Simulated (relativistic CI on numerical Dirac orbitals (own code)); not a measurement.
**Slater and spin-orbit integrals, Ds LXI**

Computed by Dirac-Coulomb-Breit CI, orbitals from a KLI potential per configuration, a model potential for QED, unscaled Slater integrals (own radial code, finite nucleus).

Slater integrals F^k, G^k are unscaled and averaged over j, outside the closed core [Ar] 3d10; ζ comes from projecting the Hamiltonian with its Breit term on Σ l·s of the shell.

- 4s2 4p6 4d10 4f4: F^2(4f,4f) = 462650, F^4(4f,4f) = 304210, F^6(4f,4f) = 223360, ζ(4f) = 92397 cm⁻¹; <r>(4f) = 0.2313, <r^2>(4f) = 0.06054 (bohr units).
- 4s2 4p6 4d10 4f3 5s: F^2(4f,4f) = 464940, F^4(4f,4f) = 305800, F^6(4f,4f) = 224550, ζ(4f) = 93483, G^3(4f,5s) = 63248 cm⁻¹; <r>(4f) = 0.2303, <r^2>(4f) = 0.06002, <r>(5s) = 0.4013, <r^2>(5s) = 0.1803 (bohr units).
- 4s2 4p5 4d10 4f5: ζ(4p) = 4.035e+06, F^2(4f,4f) = 462110, F^4(4f,4f) = 303830, F^6(4f,4f) = 223070, F^2(4p,4f) = 409900, G^2(4p,4f) = 318980, G^4(4p,4f) = 235350, ζ(4f) = 91703 cm⁻¹; <r>(4p) = 0.2459, <r^2>(4p) = 0.06912, <r>(4f) = 0.2315, <r^2>(4f) = 0.06067 (bohr units).

Averages of the first 10 configurations, taken without configuration mixing, which lowers the lowest level and can move excited configurations by several eV; other configurations of the list can lie among them:

```json
{"Configuration": "4s2 4p6 4d10 4f4", "Parity": "even", "States": "1001", "Average energy above the lowest level (eV)": "103.8"}
{"Configuration": "4s2 4p6 4d10 4f3 5s", "Parity": "odd", "States": "728", "Average energy above the lowest level (eV)": "773.6"}
{"Configuration": "4s2 4p5 4d10 4f5", "Parity": "even", "States": "12012", "Average energy above the lowest level (eV)": "1279.9"}
{"Configuration": "4s2 4p6 4d10 4f2 5s2", "Parity": "even", "States": "91", "Average energy above the lowest level (eV)": "1462.9"}
{"Configuration": "4s 4p6 4d10 4f5", "Parity": "odd", "States": "4004", "Average energy above the lowest level (eV)": "2015.8"}
{"Configuration": "4s2 4p6 4d10 4f2 5s 5p", "Parity": "odd", "States": "1092", "Average energy above the lowest level (eV)": "1771.9"}
{"Configuration": "4s2 4p6 4d10 4f3 5d", "Parity": "odd", "States": "3640", "Average energy above the lowest level (eV)": "1385.7"}
{"Configuration": "4s2 4p6 4d9 4f3 5s2", "Parity": "odd", "States": "3640", "Average energy above the lowest level (eV)": "1942.3"}
{"Configuration": "4s2 4p6 4d10 4f2 5p2", "Parity": "even", "States": "1365", "Average energy above the lowest level (eV)": "2091.3"}
{"Configuration": "4s2 4p6 4d10 4f3 6s", "Parity": "odd", "States": "728", "Average energy above the lowest level (eV)": "1899.6"}
```

Run time: the run behind this took 1.4 s of wall time on one thread (processor not recorded).
